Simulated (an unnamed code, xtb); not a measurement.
One start relaxed at several levels (xtb for GFN2-xTB, else the unnamed code in def2-TZVP with def2 ECPs; the unnamed code runs restricted): Sn2Br2, start arrangement: twisted.

```xyz
4

Sn     0.1805    -1.4631    -0.7068
Sn     1.0396     0.3579     1.2100
Br    -0.2201    -0.2489    -2.9580
Br    -1.0001     1.3542     2.4548
```
Charge 0, spin multiplicity 1.

Bonds are judged by distance (1.2 times the sum of covalent radii, 1.32 for bridging hydrogen, 1.5 where pieces are held stiffly; atoms across a flat four-ring of two O, N, S or halogen bridges, and doubly bridged s-block atoms, are not joined).

```
level                                                       first stationary point  lowering from it (kcal/mol)                                                       final structure  point group  Br–Sn bonds (Å)  Sn–Sn bonds (Å)  lowest mode (cm⁻¹)  rough cost (core-s, shared machine)
-----------  ---------------------------------------------------------------------  ---------------------------  --------------------------------------------------------------------  -----------  ---------------  ---------------  ------------------  -----------------------------------
GFN2-xTB     very flat minimum (lowest mode 15 cm⁻¹; its symmetry is not resolved)                          0.0  network as at the start; a twisted (dihedral 103°) chain Br–Sn–Sn–Br           C2            2.530            2.957                  15                                    -
PBE0-D3(BJ)                                                                minimum                          0.0                                                                   [?]          [?]              [?]              [?]                  83                                  300
```

Q: Estimate the withheld PBE0-D3(BJ) entries.

A: 
- PBE0-D3(BJ), final structure: three-dimensional, 5 bonds (2 Br with 2 neighbours, 2 Sn with 3 neighbours)
- PBE0-D3(BJ), point group: C2v
- PBE0-D3(BJ), Br–Sn bonds (Å): 2.764
- PBE0-D3(BJ), Sn–Sn bonds (Å): 2.856

Spin–orbit coupling is left out, which matters for heavy atoms.
GFN2-xTB: Another start of this set ends 0.36 kcal/mol lower at this level (three-dimensional, 5 bonds (2 Br with 2 neighbours, 2 Sn with 3 neighbours); C2v).
